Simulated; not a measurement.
The numbers below are computed, except where a source is named.
Cs4+, 51 electrons, occupied as [Kr] 4d9 5s2 5p3 6p1 (not the ground configuration).

Code: a radial shooting solver on a logarithmic mesh with Libxc functionals. Model: Dirac Kohn-Sham, PBE, spin-unpolarised, spherical densities, point nucleus; open shells fill j = l - 1/2 first.

Energy parts (Ry):
total: -15565.5654
kinetic: 16579.2512
electron-nucleus: -37638.8835
Hartree: 5874.9410
exchange-correlation: -380.8742

Orbitals (lengths in bohr, moments of r in powers of bohr; <r^-3> diverges for s and p1/2):
| orbital | occ. | eigenvalue (Ry) | <r^2> | <r^-3> | <r> | small-component weight |
|---|---|---|---|---|---|---|
| 1s1/2 | 2 | -2633.743 | 0.0009250 | - | 0.02611 | 4.12e-02 |
| 2s1/2 | 2 | -416.8335 | 0.01477 | - | 0.1117 | 8.87e-03 |
| 2p1/2 | 2 | -392.3990 | 0.01089 | - | 0.09403 | 8.90e-03 |
| 2p3/2 | 4 | -366.5067 | 0.01216 | 5924 | 0.09992 | 8.41e-03 |
| 3s1/2 | 2 | -90.20164 | 0.1020 | - | 0.2986 | 2.66e-03 |
| 3p1/2 | 2 | -80.00219 | 0.09678 | - | 0.2886 | 2.61e-03 |
| 3p3/2 | 4 | -75.03560 | 0.1046 | 1164 | 0.3003 | 2.47e-03 |
| 3d3/2 | 4 | -57.13149 | 0.08696 | 188.2 | 0.2712 | 2.35e-03 |
| 3d5/2 | 6 | -56.07653 | 0.08921 | 172.9 | 0.2749 | 2.32e-03 |
| 4s1/2 | 2 | -20.45297 | 0.5378 | - | 0.6904 | 8.00e-04 |
| 4p1/2 | 2 | -16.77157 | 0.5804 | - | 0.7145 | 7.38e-04 |
| 4p3/2 | 4 | -15.73848 | 0.6238 | 242.9 | 0.7409 | 6.97e-04 |
| 4d3/2 | 4 | -9.72450 | 0.7636 | 31.99 | 0.8117 | 5.63e-04 |
| 4d5/2 | 5 | -9.54849 | 0.7812 | 29.18 | 0.8211 | 5.53e-04 |
| 5s1/2 | 2 | -5.39072 | 2.798 | - | 1.583 | 1.96e-04 |
| 5p1/2 | 2 | -4.33068 | 3.370 | - | 1.734 | 1.66e-04 |
| 5p3/2 | 1 | -4.14988 | 3.595 | 42.70 | 1.792 | 1.57e-04 |
| 6p1/2 | 1 | -1.84691 | 14.44 | - | 3.607 | 5.21e-05 |
| 6p3/2 | 0 | -1.79933 | 15.14 | 11.35 | 3.694 | 5.03e-05 |

The highest occupied level is 6p1/2 at -25.129 eV. Summed over all electrons, <r^2> = 43.86 bohr^2, which gives a Langevin (diamagnetic) susceptibility term of -34.7 x 10^-6 cm^3/mol. The density falls to 0.001 e/bohr^3 at r = 4.49 bohr.

Cost: the calculation behind this took 0.17 s on one thread of Intel Xeon Platinum 8488C. The host was shared, so the time is rough.
